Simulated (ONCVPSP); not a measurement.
# PBEsol ONCV dataset for Po, non-relativistic all-electron reference.

* Element: Po
* Generator: ONCVPSP 4.0.1
* Type: optimised norm-conserving Vanderbilt (ONCV)
* Functional: PBEsol
* Relativity: non-relativistic
* Frozen core: [Xe] 4f14
* Valence charge: 16
* Reference configuration: 5d10 6s2 6p4
* Partial waves: 6s: rc 2.05 bohr, ncon 5, nbas 9, qcut 2.5 1/bohr, 2 projectors, debl 1.9 Ha; 6p: rc 2.45 bohr, ncon 4, nbas 7, qcut 3.5 1/bohr, 1 projector; 5d: rc 1.20 bohr, ncon 5, nbas 8, qcut 7.5 1/bohr, 2 projectors, debl 0.3 Ha; f scattering state at 0.32 Ha: rc 2.65 bohr, ncon 4, nbas 8, qcut 3.7 1/bohr, 1 projector
* Local potential: polynomial inside 0.90 bohr (lpopt 5, dvloc0 6 Ha)
* Core correction: none

In the d channel the program set the typed energies aside and used -1.382, 0.250 Ha.

All-electron outer shells of the reference configuration (PBEsol, non-relativistic, ld1.x):

| shell | level (eV) | outermost node (bohr) | outermost maximum (bohr) |
| --- | --- | --- | --- |
| 5s | -136.76 | 0.48 | 0.83 |
| 5p | -99.39 | 0.49 | 0.88 |
| 5d | -37.61 | 0.50 | 0.99 |
| 6s | -13.24 | 1.07 | 2.03 |
| 6p | -5.79 | 1.15 | 2.38 |

Calculated quality:

```
Cutoffs needed      : 42 Ha and 138 Ha (the cutoffs (Ha) at which the residual kinetic energy of the hardest occupied pseudo-wave falls to 1 and 0.1 mHa per electron)
Ghost test          : ghosts flagged at negative energy: s at -297.7 eV, p at -216.1 eV, f at -73.8 eV; GHOST(+) flagged for s at 52.0 eV; a true bound ghost makes a file unfit for plane-wave use
Configuration tests : 2 of 4 tests not solved or not reliable
```

Generation and tests took about 5 s on one core of a shared server CPU.
